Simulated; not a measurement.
The gradient vanishes at this geometry of H3NSi2 (point group Cs).

```xyz
6

N      0.3943    -0.1944    -0.1457
Si     1.9127    -0.7983    -0.5304
Si    -1.1528     0.2264    -0.0035
H      2.6916    -0.0689     0.5913
H     -1.7282     1.3936    -0.7255
H     -2.1176    -0.5584     0.8137
```
Charge 0, spin multiplicity 1.

Q: Is this stationary point a minimum or a saddle point for PBE/def2-TZVP, restricted as run? Give the evidence from the Hessian.

A: Minimum. Modes (cm⁻¹): 142, 204, 422, 441, 579, 649, 772, 938, 1256, 1890, 2184, 2211. Another start of this set ends 34.6 kcal/mol lower at this level (bonds 3 H–Si, 2 N–Si; C3v).
